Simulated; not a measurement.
Reactions of `BC(N)=O`.

Gas-phase electronic energies from the program, PBE0-D4/def2-TZVP geometries. CCSD(T)/CBS adds triple-zeta CCSD(T) − MP2 to the extrapolated MP2 energy (def2 sets, frozen cores). This one scheme is used for every species. Double bonds are as drawn, so ΔE can hold a change between cis and trans. DFT in def2-TZVPP. For Se outer-core shells are correlated without core-valence functions, which leaves a few kJ/mol of doubt a bond. Scalar relativity is left out up to krypton. One conformer a species, not always the lowest. Close contacts that the SMILES don't draw, and that count in the energies: O···B 1.68 Å in `BC(N)=O`; N···B 1.76 Å in `B/C=[N]\[AlH][SiH3]`; O···B 1.66 Å in `BC(=O)N=C`.

| reaction | MP2/CBS(def2) (eV) | ωB97M-V (eV) |
| --- | --- | --- |
| `BC(N)=O` + `C[SiH](S)Cl` → `BS[SiH](C)Cl` + `NC=O` | -0.85 | -0.74 |
| `BC(N)=O` + `N=C(O)[SiH3]` → `B/N=C(/O)[SiH3]` + `NC=O` | -1.00 | -0.94 |
| `BC(N)=O` + `N[SiH3]` → `NC(=O)N[SiH3]` + BH₃ | 0.05 | 0.08 |
| `BC(N)=O` + `BC=C(N)C=N` → `B/C=C(/B)N` + `N=CC(N)=O` | -0.08 | -0.04 |
| `BC(N)=O` + H₂O → `BC(=O)O` + NH₃ | 0.24 | 0.21 |
| `BC(N)=O` + `O=C[SeH]` → `B[Se]C=O` + `NC=O` | -0.88 | -0.72 |
| `BC(N)=O` + `C=C(C=O)CC` → `BC(=C)CC` + `NC(=O)C=O` | 0.10 | 0.13 |
| `BC(N)=O` + `C=[N][AlH][SiH3]` → `B/C=[N]\[AlH][SiH3]` + `NC=O` | -0.32 | -0.17 |
| `BC(N)=O` + `C=N` → `BC(=O)N=C` + NH₃ | 0.47 | 0.52 |
| `BC(N)=O` + `CCl` → `NC(=O)CCl` + BH₃ | 0.35 | 0.42 |

Give the CCSD(T)/CBS values in the same order. (Estimate.)

The calculation gave: -0.83, -0.98, 0.03, -0.12, 0.16, -0.86, 0.06, -0.24, 0.48, 0.35 eV.

Largest T1 diagnostic: 0.019, for `BC(=O)O`.

Wall-clock times of runs on species here (3 to 14 atoms): PBE0-D4/def2-TZVPP single point (26 runs), 0.2 to 4.5 s each; wB97M-V/def2-TZVPP single point (26 runs), 0.55 to 18 s each; PBE0-D4/def2-TZVP relaxation (26 runs), 0.8 s to 3.9 min each; PBE0-D4/def2-TZVP vibrational analysis (21 runs), 0.8 s to 3.5 min each. They ran on 2 to 4 threads of various AMD EPYC, Arm Neoverse and Intel Xeon processors (where recorded). Some hosts were shared with other jobs. The program was a development build.
